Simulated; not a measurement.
Results of a calculation; reference values are marked as such.
All-electron atom: the mendelevium ion Md16+ in [Hg] 5f5.

Level of theory: Dirac Kohn-Sham, relativistic LDA (MacDonald-Vosko exchange, VWN5 correlation), spin-unpolarised, spherical densities, finite nucleus; open shells fill j = l - 1/2 first; Fermi nuclear charge, rms radius 5.89 fm (estimated from 0.836 A^(1/3) + 0.57 fm) (a radial shooting solver on a logarithmic mesh with Libxc functionals).

Energy parts (eV):
total: -969245.33
kinetic: 1250102.45
electron-nucleus: -2536187.27
Hartree: 328909.92
exchange-correlation: -12070.44

Orbitals (lengths in bohr, moments of r in powers of bohr):
orbital  occ.  eigenvalue (eV)       <r^4>      <r>
1s1/2       2        -144873.7   1.198e-07  0.01188
2s1/2       2        -28351.44  0.00001541  0.04892
2p1/2       2        -27485.97   8.505e-06  0.03901
2p3/2       4        -21435.58  0.00001904  0.05047
3s1/2       2        -7610.252   0.0005456   0.1279
3p1/2       2        -7204.863   0.0004524   0.1193
3p3/2       4        -5774.630   0.0008109   0.1398
3d3/2       4        -5138.614   0.0004990   0.1198
3d5/2       6        -4863.934   0.0005856   0.1257
4s1/2       2        -2273.753     0.01054   0.2754
4p1/2       2        -2083.669     0.01043   0.2720
4p3/2       4        -1692.096     0.01745   0.3108
4d3/2       4        -1392.141     0.01723   0.3037
4d5/2       6        -1322.453     0.01971   0.3148
4f5/2       6        -925.5172     0.01784   0.2962
4f7/2       8        -905.8843     0.01900   0.3015
5s1/2       2        -765.0626      0.1621   0.5531
5p1/2       2        -684.8650      0.1829   0.5669
5p3/2       4        -578.3806      0.2980   0.6420
5d3/2       4        -458.8308      0.4058   0.6857
5d5/2       6        -442.0645      0.4594   0.7081
6s1/2       2        -335.3757       2.063    1.058
6p1/2       0        -304.2466       2.507    1.109
5f5/2       5        -301.4652      0.8804   0.8163
5f7/2       0        -297.9477      0.9261   0.8275
6p3/2       0        -273.0998       3.714    1.226
7s1/2       0        -190.3940       15.79    1.770

The highest occupied level is 5f5/2 at -301.47 eV. The configuration is held as typed, so some empty levels lie below it. Summed over all electrons, <r^2> = 18.76 bohr^2, which gives a Langevin (diamagnetic) susceptibility term of -14.9 x 10^-6 cm^3/mol. The density falls to 0.001 e/bohr^3 at r = 2.09 bohr.

Timing: the calculation behind this needed 0.17 s of wall time on one thread (processor not recorded).
